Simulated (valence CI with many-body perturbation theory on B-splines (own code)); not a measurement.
**E1 line list for Ra V**

Computed by valence CI with perturbative core correlation (CI+MBPT): six valence electrons over a frozen Dirac-Fock core [Xe] 4f14 5d10, radial functions for each j: 9 s, 9 p, 8 d, 6 f, 3 g, 1 h, with the one-electron correlation potential Σ1 (screened to all orders), the two-electron term Σ2, the three-electron term Σ3, Breit, model QED; selected single and double excitations, second order for the rest, scaled by the run's own slope (own B-spline code, finite nucleus).

With an open or low-lying f shell, different configurations can be misplaced against each other by up to about 5,000 cm⁻¹. No measured levels were compared; by estimate levels hold to about 250 cm⁻¹ or 0.2 % of their energy and the worst to 1 %, as in measured heavy ions of charge 2 to 7; those with d or f electrons hold less well. Among the levels kept, up to 730 cm⁻¹ of a level comes from second order outside the variational space, and about a tenth of that is noise between levels of different J, which matters for small intervals.

Lines 1 to 50 of 137 in falling wavelength, among levels below 202730 cm⁻¹, chosen from the strongest by gf and those to the six lowest levels. Wavelengths and rates use the calculated energies, so an error of 300 cm⁻¹ moves a line at 2407 nm by 7.2 % and its rate by three times that or more. Electric multipoles are in the length gauge, E1 and E2 with the static RPA response of the core. Weak lines are less certain than strong ones. Lines between different terms over intervals too small for the method are left out, as are lines whose strength nearly cancels. The highest levels of a list are the least certain.

Levels are named by their leading jj configuration (3d3/2^4 stands for four electrons in 3d with j = 3/2), which in mixed levels can hold well under half, so a name can repeat and another be missing. Letters in brackets count levels of one name in rising energy.

```
λ vac (nm)                            Upper                            Lower   A (s⁻¹)  S (a.u.)
      2407   (5f7/2 6s^2 6p1/2^2 6p3/2) J=5   (6s^2 6p1/2^2 6p3/2 6d5/2) J=4  1.18e+05  8.92e+00
      2216   (5f5/2 6s^2 6p1/2^2 6p3/2) J=4   (6s^2 6p1/2^2 6p3/2 6d3/2) J=3  1.14e+05  5.49e+00
      2206   (5f7/2 6s^2 6p1/2^2 6p3/2) J=2   (6s^2 6p1/2^2 6p3/2 6d5/2) J=1  6.69e+04  1.77e+00
      2159   (5f5/2 6s^2 6p1/2^2 6p3/2) J=3   (6s^2 6p1/2^2 6p3/2 6d3/2) J=2  1.10e+05  3.82e+00
      2080   (5f5/2 6s^2 6p1/2 6p3/2^2) J=4   (6s^2 6p1/2 6p3/2^2 6d3/2) J=3  2.00e+04  7.98e-01
      1912   (5f5/2 6s^2 6p1/2 6p3/2^2) J=1   (6s^2 6p1/2 6p3/2^2 6d3/2) J=1  3.93e+04  4.07e-01
      1905   (5f7/2 6s^2 6p1/2^2 6p3/2) J=3   (6s^2 6p1/2^2 6p3/2 6d5/2) J=4  1.83e+03  4.38e-02
      1885   (5f5/2 6s^2 6p1/2^2 6p3/2) J=1   (6s^2 6p1/2^2 6p3/2 6d5/2) J=2  3.52e+03  3.49e-02
      1551   (5f5/2 6s^2 6p1/2 6p3/2^2) J=1   (6s^2 6p1/2 6p3/2^2 6d3/2) J=2  1.16e+04  6.43e-02
      1483   (5f7/2 6s^2 6p1/2^2 6p3/2) J=3   (6s^2 6p1/2^2 6p3/2 6d5/2) J=2  3.07e+05  3.46e+00
      1481   (5f5/2 6s^2 6p1/2^2 6p3/2) J=2   (6s^2 6p1/2^2 6p3/2 6d3/2) J=3  1.71e+04  1.37e-01
      1446   (5f5/2 6s^2 6p1/2 6p3/2^2) J=1   (6s^2 6p1/2 6p3/2^2 6d3/2) J=0  2.04e+05  9.13e-01
      1354   (5f5/2 6s^2 6p1/2^2 6p3/2) J=2   (6s^2 6p1/2^2 6p3/2 6d3/2) J=1  3.26e+05  2.00e+00
      1344   (5f5/2 6s^2 6p1/2^2 6p3/2) J=1   (6s^2 6p1/2^2 6p3/2 6d3/2) J=0  2.88e+05  1.04e+00
      1189   (6s^2 6p1/2^2 6p3/2 6d5/2) J=1   (5f5/2 6s^2 6p1/2^2 6p3/2) J=1  2.72e+04  6.78e-02
      1181      (6s^2 6p1/2^2 6p3/2 7s) J=1   (5f7/2 6s^2 6p1/2^2 6p3/2) J=2  2.41e+05  5.89e-01
      1125   (6s^2 6p1/2^2 6p3/2 6d5/2) J=3   (5f7/2 6s^2 6p1/2^2 6p3/2) J=3  1.12e+05  5.49e-01
      1125   (5f5/2 6s^2 6p1/2^2 6p3/2) J=1   (6s^2 6p1/2^2 6p3/2 6d3/2) J=1  4.31e+05  9.08e-01
      1033   (5f5/2 6s^2 6p1/2^2 6p3/2) J=2   (6s^2 6p1/2^2 6p3/2 6d3/2) J=2  3.82e+05  1.04e+00
      1031   (5f7/2 6s^2 6p1/2^2 6p3/2) J=3   (6s^2 6p1/2^2 6p3/2 6d3/2) J=3  1.06e+05  4.01e-01
      1008   (6s^2 6p1/2^2 6p3/2 6d5/2) J=1   (5f5/2 6s^2 6p1/2^2 6p3/2) J=2  1.42e+04  2.16e-02
     893.8   (5f5/2 6s^2 6p1/2^2 6p3/2) J=1   (6s^2 6p1/2^2 6p3/2 6d3/2) J=2  8.32e+04  8.80e-02
     856.6  (6s^2 6p1/2^2 6p3/2 7s) J=2 [a]   (5f7/2 6s^2 6p1/2^2 6p3/2) J=3  2.86e+05  4.43e-01
     845.3   (6s^2 6p1/2^2 6p3/2 6d5/2) J=3   (5f5/2 6s^2 6p1/2^2 6p3/2) J=2  1.33e+03  2.78e-03
     832.9         (6s 6p1/2^2 6p3/2^3) J=1   (5f7/2 6s^2 6p1/2^2 6p3/2) J=2  5.52e+05  4.72e-01
     792.1   (5f7/2 6s^2 6p1/2^2 6p3/2) J=3   (6s^2 6p1/2^2 6p3/2 6d3/2) J=2  1.27e+04  2.19e-02
     762.7  (6s^2 6p1/2^2 6p3/2 7s) J=2 [a]   (5f5/2 6s^2 6p1/2^2 6p3/2) J=1  1.03e+04  1.13e-02
     746.3   (5f7/2 6s^2 6p1/2^2 6p3/2) J=4   (6s^2 6p1/2^2 6p3/2 6d5/2) J=4  4.05e+04  7.49e-02
     739.0   (5f5/2 6s^2 6p1/2 6p3/2^2) J=2         (6s 6p1/2^2 6p3/2^3) J=1  5.07e+05  5.05e-01
     710.8   (6s^2 6p1/2^2 6p3/2 6d5/2) J=3   (5f5/2 6s^2 6p1/2^2 6p3/2) J=4  1.36e+05  1.69e-01
     684.1  (6s^2 6p1/2^2 6p3/2 7s) J=2 [a]   (5f5/2 6s^2 6p1/2^2 6p3/2) J=2  9.15e+04  7.23e-02
     656.8  (6s^2 6p1/2^2 6p3/2 7s) J=2 [b]   (5f7/2 6s^2 6p1/2^2 6p3/2) J=3  3.86e+05  2.70e-01
     600.2  (6s^2 6p1/2^2 6p3/2 7s) J=2 [b]   (5f5/2 6s^2 6p1/2^2 6p3/2) J=1  1.08e+04  5.78e-03
     593.6   (5f5/2 6s^2 6p1/2 6p3/2^2) J=1         (6s 6p1/2^2 6p3/2^3) J=1  6.01e+05  1.86e-01
     592.4   (6s^2 6p1/2^2 6p3/2 6d5/2) J=3   (5f5/2 6s^2 6p1/2^2 6p3/2) J=3  2.05e+04  1.47e-02
     585.8   (5f5/2 6s^2 6p1/2 6p3/2^2) J=2      (6s^2 6p1/2^2 6p3/2 7s) J=1  6.23e+04  3.09e-02
     560.3   (5f7/2 6s^2 6p1/2^2 6p3/2) J=4   (6s^2 6p1/2^2 6p3/2 6d3/2) J=3  3.65e+05  2.85e-01
     550.4  (6s^2 6p1/2^2 6p3/2 7s) J=2 [b]   (5f5/2 6s^2 6p1/2^2 6p3/2) J=2  1.12e+05  4.61e-02
     548.0   (5f7/2 6s^2 6p1/2^2 6p3/2) J=2   (6s^2 6p1/2^2 6p3/2 6d5/2) J=2  1.13e+06  4.58e-01
     490.5   (5f5/2 6s^2 6p1/2 6p3/2^2) J=1      (6s^2 6p1/2^2 6p3/2 7s) J=1  1.75e+05  3.05e-02
     469.1   (5f5/2 6s^2 6p1/2 6p3/2^2) J=3  (6s^2 6p1/2^2 6p3/2 7s) J=2 [b]  2.19e+05  7.81e-02
     467.1      (6s^2 6p1/2^2 6p3/2 7s) J=1   (5f5/2 6s^2 6p1/2^2 6p3/2) J=1  4.19e+04  6.32e-03
     458.3   (5f5/2 6s^2 6p1/2 6p3/2^2) J=2  (6s^2 6p1/2^2 6p3/2 7s) J=2 [b]  1.64e+05  3.90e-02
     458.0   (5f7/2 6s^2 6p1/2^2 6p3/2) J=2   (6s^2 6p1/2^2 6p3/2 6d3/2) J=1  1.46e+04  3.47e-03
     446.3   (6s^2 6p1/2 6p3/2^2 6d3/2) J=2   (5f7/2 6s^2 6p1/2^2 6p3/2) J=2  2.00e+04  4.38e-03
     436.4      (6s^2 6p1/2^2 6p3/2 7s) J=1   (5f5/2 6s^2 6p1/2^2 6p3/2) J=2  6.04e+03  7.43e-04
     423.3   (6s^2 6p1/2 6p3/2^2 6d3/2) J=1   (5f7/2 6s^2 6p1/2^2 6p3/2) J=2  1.84e+05  2.07e-02
     414.4   (5f7/2 6s^2 6p1/2^2 6p3/2) J=2   (6s^2 6p1/2^2 6p3/2 6d3/2) J=2  5.03e+05  8.83e-02
     402.1   (5f5/2 6s^2 6p1/2 6p3/2^2) J=3  (6s^2 6p1/2^2 6p3/2 7s) J=2 [a]  1.84e+05  4.14e-02
     400.8         (6s 6p1/2^2 6p3/2^3) J=1   (5f5/2 6s^2 6p1/2^2 6p3/2) J=1  5.94e+04  5.66e-03
```

The calculation behind this took 42 min of wall time on one thread of Intel Xeon at 2.3 GHz. The host was shared with other jobs.
